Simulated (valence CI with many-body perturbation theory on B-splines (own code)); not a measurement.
# Level structure of Fm⁶⁹⁺

Computed by valence CI with perturbative core correlation (CI+MBPT): three valence electrons over a frozen Dirac-Fock core [Ar] 3d10, a basis of 11 s, 11 p, 10 d, 8 f, 5 g, 2 h functions for each j, with the one-electron correlation potential Σ1, the two-electron term Σ2, the three-electron term Σ3, Breit, model QED; selected CI, second order for the rest, scaled by the run's own slope (own B-spline code, finite nucleus).

The last digits are not significant, and no measured levels were compared; by estimate large intervals hold to a few tenths of a per cent, small ones and those within an open d or f shell to about a per cent.

Levels 1 to 45 of 181, with energies above the lowest level, (4s^2 4p1/2) J=1/2. "Leading %" is the weight of the configuration and term that name the level; weights of strongly mixed levels are sums over their largest components and can fall short. In the jj column 3d3/2^4 stands for four electrons in 3d with j = 3/2.

```csv
No.,Configuration,Term,J,E (Ry),Leading %,Second component,g,Leading jj
1,4s²4p,²P°,1/2,0.00,100,,0.650,4s^2 4p1/2 (100 %)
2,4s4p²,⁴P,1/2,12.72,49,32 % 4s4p² ²S,2.050,4s 4p1/2^2 (100 %)
3,4s²4p,²P°,3/2,36.81,99,,1.323,4s^2 4p3/2 (99 %)
4,4s4p²,⁴P,3/2,47.88,88,10 % 4s4p² ²D,1.622,4s 4p1/2 4p3/2 (100 %)
5,4s4p²,²D,5/2,48.89,64,36 % 4s4p² ⁴P,1.329,4s 4p1/2 4p3/2 (99 %)
6,4s4p²,²D,3/2,50.17,56,37 % 4s4p² ²P,1.010,4s 4p1/2 4p3/2 (95 %)
7,4s4p²,²P,1/2,50.38,68,32 % 4s4p² ⁴P,1.294,4s 4p1/2 4p3/2 (100 %)
8,4s²4d,²D,3/2,55.90,95,,0.800,4s^2 4d3/2 (95 %)
9,4p³,²P°,3/2,62.81,46,26 % 4p³ ²D°,1.309,4p1/2^2 4p3/2 (94 %)
10,4s²4d,²D,5/2,62.94,99,,1.192,4s^2 4d5/2 (99 %)
11,4s4p4d,⁴F°,3/2,66.01,76,18 % 4s4p4d ²D°,0.512,4s 4p1/2 4d3/2 (98 %)
12,4s4p4d,⁴F°,5/2,66.97,39,35 % 4s4p4d ²F°,1.014,4s 4p1/2 4d3/2 (99 %)
13,4s4p4d,⁴D°,1/2,68.44,54,40 % 4s4p4d ²P°,0.420,4s 4p1/2 4d3/2 (100 %)
14,4s4p4d,²P°,3/2,68.74,31,29 % 4s4p4d ⁴D°,1.244,4s 4p1/2 4d3/2 (96 %)
15,4s4p4d,⁴P°,5/2,74.16,39,31 % 4s4p4d ⁴D°,1.356,4s 4p1/2 4d5/2 (100 %)
16,4s4p4d,²F°,7/2,74.94,39,38 % 4s4p4d ⁴F°,1.232,4s 4p1/2 4d5/2 (98 %)
17,4s4p4d,²F°,5/2,75.60,51,23 % 4s4p4d ²D°,1.032,4s 4p1/2 4d5/2 (99 %)
18,4s4p4d,²P°,3/2,75.77,39,32 % 4s4p4d ²D°,1.116,4s 4p1/2 4d5/2 (97 %)
19,4p²4d,²D,3/2,80.57,43,33 % 4p²4d ⁴F,0.782,4p1/2^2 4d3/2 (99 %)
20,4s²4f,²F°,5/2,82.25,99,,0.848,4s^2 4f5/2 (99 %)
21,4s²4f,²F°,7/2,84.58,98,,1.135,4s^2 4f7/2 (98 %)
22,4s4p²,⁴P,5/2,85.22,64,36 % 4s4p² ²D,1.444,4s 4p3/2^2 (99 %)
23,4s4p²,²S,1/2,87.13,67,20 % 4s4p² ⁴P,1.955,4s 4p3/2^2 (100 %)
24,4s4p²,²P,3/2,87.47,58,32 % 4s4p² ²D,1.191,4s 4p3/2^2 (99 %)
25,4p²4d,²D,5/2,88.57,35,18 % 4p²4d ⁴D,1.188,4p1/2^2 4d5/2 (97 %)
26,4s4p4f,⁴G,5/2,93.36,67,12 % 4s4p4f ⁴F,0.701,4s 4p1/2 4f5/2 (99 %)
27,4s4p4f,⁴G,7/2,94.17,39,28 % 4s4p4f ²G,0.993,4s 4p1/2 4f5/2 (98 %)
28,4s4p4f,²D,5/2,94.69,29,24 % 4s4p4f ²F,1.060,4s 4p1/2 4f5/2 (98 %)
29,4s4p4f,⁴F,3/2,94.75,48,40 % 4s4p4f ²D,0.647,4s 4p1/2 4f5/2 (99 %)
30,4s4p4f,⁴D,7/2,95.86,38,27 % 4s4p4f ⁴F,1.220,4s 4p1/2 4f7/2 (99 %)
31,4s4p4f,²G,9/2,96.69,40,33 % 4s4p4f ⁴G,1.180,4s 4p1/2 4f7/2 (100 %)
32,4s4p4f,²G,7/2,96.97,44,27 % 4s4p4f ²F,1.053,4s 4p1/2 4f7/2 (99 %)
33,4s4p4f,²D,5/2,97.14,42,30 % 4s4p4f ²F,1.064,4s 4p1/2 4f7/2 (96 %)
34,4p³,⁴S°,3/2,99.12,54,44 % 4p³ ²D°,1.446,4p1/2 4p3/2^2 (98 %)
35,4p³,²D°,5/2,99.26,92,,1.181,4p1/2 4p3/2^2 (92 %)
36,4p³,²P°,1/2,100.18,94,5 % 4s4p4d ²P°,0.655,4p1/2 4p3/2^2 (94 %)
37,4s4p4d,⁴D°,3/2,103.78,45,34 % 4s4p4d ⁴P°,1.275,4s 4p3/2 4d3/2 (99 %)
38,4s4p4d,⁴P°,1/2,103.80,83,15 % 4s4p4d ⁴D°,2.216,4s 4p3/2 4d3/2 (99 %)
39,4s4p4d,⁴D°,5/2,103.85,44,24 % 4s4p4d ⁴F°,1.224,4s 4p3/2 4d3/2 (95 %)
40,4s4p4d,⁴F°,7/2,104.29,43,43 % 4s4p4d ²F°,1.214,4s 4p3/2 4d3/2 (97 %)
41,4s4p4d,²D°,3/2,105.66,60,18 % 4s4p4d ⁴P°,0.980,4s 4p3/2 4d3/2 (96 %)
42,4s4p4d,²F°,5/2,106.17,64,16 % 4s4p4d ²D°,0.953,4s 4p3/2 4d3/2 (96 %)
43,4s4p4d,²P°,1/2,106.31,69,23 % 4s4p4d ⁴D°,0.582,4s 4p3/2 4d3/2 (95 %)
44,4p²4f,²F°,5/2,107.75,41,30 % 4p²4f ⁴G°,0.845,4p1/2^2 4f5/2 (99 %)
45,4s4p4d,⁴F°,9/2,109.80,100,,1.323,4s 4p3/2 4d5/2 (100 %)
```

The ionisation energy to 4s² ¹S0 of the next ion comes out as 5517.2 eV (NIST: 5510 ± 50 eV (theoretical)). All 181 levels together are meant to be complete up to 160.97 Ry.

Time and hardware: the calculation behind this took 2.3 min (wall time) on one thread of Intel Xeon Platinum 8259CL (Skylake/Cascade Lake). The host was shared with other jobs, which can slow a run.
